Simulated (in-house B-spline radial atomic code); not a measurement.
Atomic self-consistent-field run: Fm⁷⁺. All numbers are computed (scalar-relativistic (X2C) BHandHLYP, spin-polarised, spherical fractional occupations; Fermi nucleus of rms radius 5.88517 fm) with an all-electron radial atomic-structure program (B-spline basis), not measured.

Command:
```bash
python run_scf.py task.json out
```
Settings (nuclear radius in fm, mass in u):
```
Z                100
configuration    [Rn] 5f7
hamiltonian      x2c
method           bhandhlyp
spin_polarised   True
nucleus          fermi
rms_radius       5.88517
atomic_mass      257.09511
speed_of_light   137.035999084
```

Output (hartree, bohr):
```
 radial grid: 67 intervals, B-splines of order 8, outer radius 24.9351 bohr

 iter        energy (Eh)    residual
    1      -34700.718871    2.04e+00
    2      -34722.069577    6.86e-01
    3      -34729.910069    2.14e-01
    4      -34730.424924    7.10e-02
    5      -34730.474221    2.03e-02
    6      -34730.480648    4.99e-03
    7      -34730.481155    7.00e-04
    8      -34730.481162    1.16e-04
    9      -34730.481163    5.26e-06
   10      -34730.481163    3.53e-07

 total energy                    -34730.48116
 kinetic                           44768.2724
 electron-nucleus                 -91409.9914
 Hartree                           12476.7091
 exact exchange                     -278.4552
 exchange-correlation               -287.0161

 orbital      occ     eigenvalue          <r>       <r^2>       <1/r>       r_max
 1s up      1.000     -5235.5201    0.0110033 0.000178287     170.964    0.005799
 1s down    1.000     -5235.5204    0.0110033 0.000178287     170.964    0.005799
 2s up      1.000     -1018.0294    0.0491768  0.00294443     41.5196     0.04199
 2s down    1.000     -1018.0271    0.0491764  0.00294437     41.5199     0.04199
 2p up      3.000      -828.2919    0.0471175  0.00274512     27.8103     0.03605
 2p down    3.000      -828.2894    0.0471168  0.00274503     27.8106     0.03605
 3s up      1.000      -268.6327     0.129286   0.0193091     14.3868      0.1205
 3s down    1.000      -268.5657     0.129273   0.0193051     14.3892      0.1205
 3p up      3.000      -216.4825     0.134853   0.0212411      10.833      0.1245
 3p down    3.000      -216.4064     0.134835    0.021236     10.8347      0.1245
 3d up      5.000      -173.0004     0.124591   0.0181469     9.61288      0.1027
 3d down    5.000      -172.9235     0.124562   0.0181386     9.61494      0.1027
 4s up      1.000       -75.6152     0.279051   0.0880761     6.00784      0.2675
 4s down    1.000       -75.5751     0.279094   0.0880938     6.00516      0.2675
 4p up      3.000       -58.4186     0.302348    0.103992     4.80288       0.288
 4p down    3.000       -58.3838     0.302328    0.103958     4.80191      0.2881
 4d up      5.000       -41.9107     0.314401     0.11374     4.23516      0.2921
 4d down    5.000       -41.8696     0.314261    0.113594     4.23535      0.2922
 5s up      1.000       -20.9473     0.568825    0.361624     2.65717      0.5453
 5s down    1.000       -20.7306     0.566497      0.3587     2.67315      0.5439
 5p up      3.000       -15.3537     0.638651    0.457447     2.17451      0.6058
 5p down    3.000       -15.0689     0.635809    0.453496     2.18748      0.6038
 4f up      7.000       -25.7845     0.304339    0.107491     3.87215      0.2497
 4f down    7.000       -25.6949     0.304547    0.107592     3.86865        0.25
 5d up      5.000        -9.6104     0.734345    0.610407     1.81587      0.6767
 5d down    5.000        -9.2242     0.731869    0.606738     1.82416      0.6739
 6s up      1.000        -6.1388      1.17585     1.53711     1.17878       1.109
 6s down    1.000        -5.9522      1.19004     1.57353     1.15646       1.115
 6p up      3.000        -4.4954      1.37896     2.11647    0.955909       1.288
 6p down    3.000        -4.3650      1.40171     2.18446     0.93295       1.301
 5f up      7.000        -4.2864     0.934118     1.01276     1.38124      0.7929
```


One-electron X2C: radii and densities carry no picture-change correction, so inner-shell <1/r> comes out high (for 1s by about 2 % at Z = 33, 5 % at 54, 10 % at 75, 30 % at 118) and <r> low.

The calculation behind this needed 0.38 s on one thread (processor not recorded).
